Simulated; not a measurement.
A set of 12 reactions (ligand exchange), with CCSD(T)/CBS values in kJ/mol:

```
                                                                               reaction      ΔE
                                      `C=C(S)S[SiH2]F` + `BN` → `BN[SiH2]F` + `C=C(S)S`     6.1
                                                           `COBS` + HBr → `COBBr` + H₂S   -12.7
                          `F[C](F)(F)[SnH3]` + `[SiH3]S` → `[SiH3][S][SnH3]` + `FC(F)F`  -116.8
                                     `CO[SiH2]O[SiH3]` + NH₃ → `N[SiH2]O[SiH3]` + CH₃OH    48.7
`O=[CH][Al]([OH])[SiH3]` + `[CH3][AlH][SH]` → `[CH3][AlH][S][SiH3]` + `O=[CH][AlH][OH]`   -53.9
                                `BCC(F)Cl` + `OC[SiH](F)F` → `BOC[SiH](F)F` + `CC(F)Cl`  -149.9
              `[SiH3][O][In]([Cl])[Cl]` + `N=C=O` → `O=C=[N][In]([Cl])[Cl]` + `O[SiH3]`   -15.1
                     `O/C(Cl)=C/[SiH3]` + `[OH][GaH2]` → `[SiH3][O][GaH2]` + `C=C(O)Cl`   -86.5
                                                   `CB1CS1` + H₂Te → `[TeH]B1CS1` + CH₄   -60.3
                                                    `CNBCN` + `OCF` → `CNBOCF` + CH₃NH₂  -114.6
                                    `F[CH2][SnH2][Br]` + HCl → `F[CH2][SnH2][Cl]` + HBr    16.5
        `[SiH3][Si]1(Cl)C=C1` + `[NH2][Ge][OH]` → `[NH2][Ge][O][SiH3]` + `Cl[SiH]1C=C1`   -97.6
```

Isolated molecules relaxed with PBE0-D4/def2-TZVP; ΔE leaves out vibrations. CCSD(T)/CBS is the MP2 limit (def2-TZVPP, def2-QZVPP) plus CCSD(T) − MP2 in def2-TZVPP, frozen cores. This one scheme is used for every species. Functionals use def2-TZVPP. B3LYP here is the variant with VWN-RPA as its local correlation; programs differ in this. def2 core potentials past Kr. For Br, Ga, Ge, In, Sn, Te outer-core shells are correlated without core-valence functions, which leaves a few kJ/mol of doubt a bond. Scalar relativity is left out up to krypton. One conformer a species, not always the lowest.

(1) Give the mean, mean absolute and largest difference (level minus CCSD(T)/CBS, kJ/mol) for: PBE-D4, r2SCAN-D4, B3LYP-D4, ωB97X-V, ωB97M-V, B2PLYP, B3LYP, CCSD/def2-TZVPP, CCSD(T)/def2-TZVPP, MP2/def2-QZVPP, SCS-MP2/def2-QZVPP, HF/CBS(def2), MP2/CBS(def2), CCSD/CBS(def2). (Estimate.)

The largest T1 diagnostic in the set is 0.018, for `N=C=O` (customary mark 0.02).

CCSD(T)/CBS is a level of theory with its own doubt, and the functionals carry their triple-zeta basis error, so these figures describe this set and don't rank the functionals.

## Answers

(1) The program gave:
```csv
level,mean,mean absolute,largest
PBE-D4,7.8,9.1,26.9
r2SCAN-D4,2.5,3.6,7.0
B3LYP-D4,1.2,3.4,7.7
ωB97X-V,2.0,3.1,11.3
ωB97M-V,1.2,3.2,12.3
B2PLYP,-1.0,3.5,-5.6
B3LYP,0.8,5.2,12.5
CCSD/def2-TZVPP,-1.2,3.6,8.0
CCSD(T)/def2-TZVPP,-0.2,2.3,4.0
MP2/def2-QZVPP,-3.3,3.7,-11.0
SCS-MP2/def2-QZVPP,-3.9,4.0,-11.7
HF/CBS(def2),-9.1,12.6,-32.1
MP2/CBS(def2),-3.0,4.0,-12.3
CCSD/CBS(def2),-0.9,1.9,-5.1
```

Wall times of runs on species here (2 to 14 atoms): PBE-D4/def2-TZVPP single point (47 runs), 0.2 to 4 s each on 2 to 4 threads; B3LYP-D4/def2-TZVPP single point (47 runs), 0.25 to 8.5 s each on 2 to 4 threads; B97M-V/def2-TZVPP single point (38 runs), 0.55 to 15 s each on 2 to 4 threads; CCSD(T)/def2-QZVPP single point (12 runs), 0.95 to 87 s each on 2 to 4 threads, plus one NVIDIA H100 GPU for 2 of the runs; PBE0-D4/def2-TZVP relaxation (47 runs), 0.6 s to 2.4 min each on 2 to 4 threads; PBE0-D4/def2-TZVP vibrational analysis (38 runs), 1.5 s to 3.3 min each on 2 to 4 threads. They ran on various AMD EPYC, Arm Neoverse and Intel Xeon processors (where recorded). Some hosts and some GPUs were shared with other jobs. The program was a development build.
